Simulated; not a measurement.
Reactions of `C=CCCCCC`.

Calculated with an electronic-structure code (gas phase, PBE0-D4/def2-TZVP geometries, no zero-point term in ΔE). CBS: MP2 limit from def2 TZ/QZ plus the TZ coupled-cluster correction, frozen cores. This one scheme is used for every species. def2 core potentials past Kr. For Ga, Ge, Y outer-core shells are correlated without core-valence functions, which leaves a few kJ/mol of doubt a bond. Scalar relativity is left out up to krypton. One conformer a species, not always the lowest.

```json
{"reaction": "`C=CCCCCC` + `CC(C)S` → `CCSC(C)C` + `C=CCCC`", "CCSD/CBS(def2) (eV)": "0.04", "MP2/CBS(def2) (eV)": "0.01"}
{"reaction": "`C=CCCCCC` + `[OH][GaH2]` → `C=C[O][GaH2]` + `CCCCC`", "CCSD/CBS(def2) (eV)": "0.31", "MP2/CBS(def2) (eV)": "0.38"}
{"reaction": "`C=CCCCCC` + `O[SiH3]` → `CCCO[SiH3]` + `C=CCC`", "CCSD/CBS(def2) (eV)": "0.40", "MP2/CBS(def2) (eV)": "0.50"}
{"reaction": "`C=CCCCCC` + `CCCCC` → `C=CCCCCCCCC` + `CC`", "CCSD/CBS(def2) (eV)": "0.14", "MP2/CBS(def2) (eV)": "0.12"}
{"reaction": "`C=CCCCCC` + HCl → `CCCCCCl` + `C=C`", "CCSD/CBS(def2) (eV)": "0.24", "MP2/CBS(def2) (eV)": "0.28"}
{"reaction": "`C=CCCCCC` + H₂S → `CCCS` + `C=CCC`", "CCSD/CBS(def2) (eV)": "0.08", "MP2/CBS(def2) (eV)": "0.08"}
{"reaction": "`C=CCCCCC` + H₂O → `C=CCCO` + `CCC`", "CCSD/CBS(def2) (eV)": "0.47", "MP2/CBS(def2) (eV)": "0.58"}
{"reaction": "`C=CCCCCC` + `[CH3][Ge]([OH])([OH])[OH]` → `C[O][Ge]([CH3])([OH])[OH]` + `C=CCCCC`", "CCSD/CBS(def2) (eV)": "0.59", "MP2/CBS(def2) (eV)": "0.65"}
{"reaction": "`C=CCCCCC` + `COC=O` → `C=CC(=O)OC` + `CCCCC`", "CCSD/CBS(def2) (eV)": "-0.29", "MP2/CBS(def2) (eV)": "-0.25"}
{"reaction": "`C=CCCCCC` + `[OH][Y]([OH])[OH]` → `C[O][Y]([OH])[OH]` + `C=CCCCC`", "CCSD/CBS(def2) (eV)": "0.56", "MP2/CBS(def2) (eV)": "0.63"}
```

Task: Give the CCSD(T)/CBS values in the same order. (Best estimate.)

Result: The calculation gave: 0.03, 0.32, 0.43, 0.12, 0.25, 0.08, 0.49, 0.60, -0.28, 0.57 eV.

Largest T1 diagnostic: 0.015, for `COC=O`.

Wall-clock times of runs on species here (2 to 30 atoms): PBE0-D4/def2-TZVP relaxation (27 runs), 0.6 to 63 s each on 2 to 4 threads, plus one NVIDIA H100 GPU for 8 of the runs; PBE0-D4/def2-TZVP vibrational analysis (16 runs), 0.8 s to 3.3 min each on 2 to 4 threads. They ran on various AMD EPYC, Arm Neoverse and Intel Xeon processors (where recorded). Some hosts and some GPUs were shared, and the program was a development build.
